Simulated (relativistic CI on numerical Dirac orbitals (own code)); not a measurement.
## Electric-dipole transitions in Mt LXV

Method of calculation: Dirac-Coulomb-Breit CI, separate exchange-only KLI orbitals for each configuration, model QED (radiative potential, 1s self-energy scaled to tabulated hydrogen-like ionisation energies), unscaled Slater integrals (own radial code, finite nucleus).

Configurations in the expansion (outside the closed core [Ar] 3d10): 4s²4p⁶4d⁹, 4s²4p⁶4d⁸4f, 4s²4p⁵4d¹⁰, 4s²4p⁵4d⁹4f, 4s4p⁶4d¹⁰, 4s4p⁶4d⁹4f, 4s²4p⁶4d⁸5s, 4s²4p⁶4d⁷4f5s, 4s²4p⁶4d⁸5p, 4s²4p⁶4d⁸5d, 4s²4p⁵4d⁹5s, 4s²4p⁶4d⁷5s², 4s²4p⁶4d⁶4f5s², 4s²4p⁵4d⁷4f5s², 4s4p⁶4d⁷4f5s². Double excitations out of closed p, d and f shells are left out; levels of such configurations are missing from the list, as are those of other unlisted configurations, and high levels can miss mixing partners.

```
λ vac (Å)                     Lower                     Upper   A (s⁻¹)  E lower (10³ cm⁻¹)  E upper (10³ cm⁻¹)
   8.6255       4s²4p⁶4d⁹ ²D5/2 [1]  4s²4p⁶4d⁸5p ²F°7/2 [184]  1.84e+13                 0.0             11593.5
   11.376       4s²4p⁶4d⁹ ²D3/2 [2]   4s²4p⁵4d¹⁰ ²P°1/2 [164]  5.24e+13              1065.2              9855.5
   22.082       4s²4p⁶4d⁹ ²D5/2 [1]   4s²4p⁶4d⁸4f ²P°3/2 [69]  1.56e+13                 0.0              4528.6
   22.406       4s²4p⁶4d⁹ ²D5/2 [1]   4s²4p⁶4d⁸4f ²D°5/2 [61]  1.12e+13                 0.0              4463.2
   22.417       4s²4p⁶4d⁹ ²D5/2 [1]   4s²4p⁶4d⁸4f ²F°7/2 [60]  1.19e+13                 0.0              4460.9
   22.497       4s²4p⁶4d⁹ ²D3/2 [2]   4s²4p⁶4d⁸4f ²F°5/2 [83]  1.17e+13              1065.2              5510.2
   22.715       4s²4p⁶4d⁹ ²D3/2 [2]   4s²4p⁶4d⁸4f ²D°3/2 [82]  5.64e+12              1065.2              5467.5
   22.868       4s²4p⁶4d⁹ ²D3/2 [2]   4s²4p⁶4d⁸4f ²D°3/2 [79]  4.34e+12              1065.2              5438.2
   25.261  4s²4p⁶4d⁸4f ⁴I°15/2 [15]  4s²4p⁵4d⁹4f ⁴H13/2 [116]  5.26e+12              3266.2              7225.0
   25.287   4s²4p⁶4d⁸4f ²I°13/2 [6]  4s²4p⁵4d⁹4f ²H11/2 [100]  5.45e+12              2964.9              6919.5
   25.329    4s²4p⁶4d⁸4f ⁴F°7/2 [5]    4s²4p⁵4d⁹4f ⁴F5/2 [96]  3.06e+12              2943.0              6891.1
   25.342  4s²4p⁶4d⁸4f ⁴H°13/2 [18]  4s²4p⁵4d⁹4f ⁴G11/2 [118]  3.98e+12              3300.0              7246.1
   25.413   4s²4p⁶4d⁸4f ⁴H°11/2 [9]   4s²4p⁵4d⁹4f ⁴G9/2 [101]  4.74e+12              3001.7              6936.7
   25.416   4s²4p⁶4d⁸4f ²H°9/2 [12]   4s²4p⁵4d⁹4f ²G7/2 [104]  2.87e+12              3068.3              7002.8
   25.505    4s²4p⁶4d⁸4f ⁴G°9/2 [7]    4s²4p⁵4d⁹4f ²G7/2 [98]  4.17e+12              2982.8              6903.7
   26.952   4s²4p⁶4d⁸4f ²I°13/2 [6]   4s²4p⁵4d⁹4f ²I13/2 [87]  1.21e+12              2964.9              6675.2
   27.747       4s²4p⁶4d⁹ ²D3/2 [2]   4s²4p⁶4d⁸4f ²D°3/2 [71]  2.38e+12              1065.2              4669.2
   28.202       4s²4p⁶4d⁹ ²D3/2 [2]   4s²4p⁶4d⁸4f ²F°5/2 [70]  1.67e+12              1065.2              4611.1
   28.259       4s²4p⁶4d⁹ ²D5/2 [1]   4s²4p⁶4d⁸4f ²F°7/2 [28]  1.59e+12                 0.0              3538.7
   28.274       4s²4p⁶4d⁹ ²D5/2 [1]   4s²4p⁶4d⁸4f ²F°5/2 [27]  1.60e+12                 0.0              3536.8
```

Terms are leading LS components. Brackets give the number of a level in order of energy, since labels repeat. The list gives strong lines, with weight on those to low levels, without lines whose two gauges differ by over a factor of 2.5, among the lowest 200 of 2742 levels, so that lines to higher ones, which can be the strongest, are missing. Levels whose partners in the same complex of configurations lie outside the list can be far off, and so can their lines. Rates are taken at the computed energies, electric ones in the length gauge.

At this charge energies of transitions that change n are usually good to better than 1 %, and those within a shell (Δn = 0) to a few per cent.

Problem. From the table, what is the radiative lifetime of 4s²4p⁶4d⁸5p ²F°7/2?

Solution. The listed rates from this level add up to about 1.84e+13 s⁻¹, 100 % of its decay; with all channels τ = 5.42e-14 s.

LS names give the leading component of a level, which can be under half, so a name can repeat, a term be missing and a line seem to break the LS rules.

Time and hardware: the run behind this took 3.3 s on one thread of Arm Neoverse N1. The host was shared with other jobs, which can slow a run.
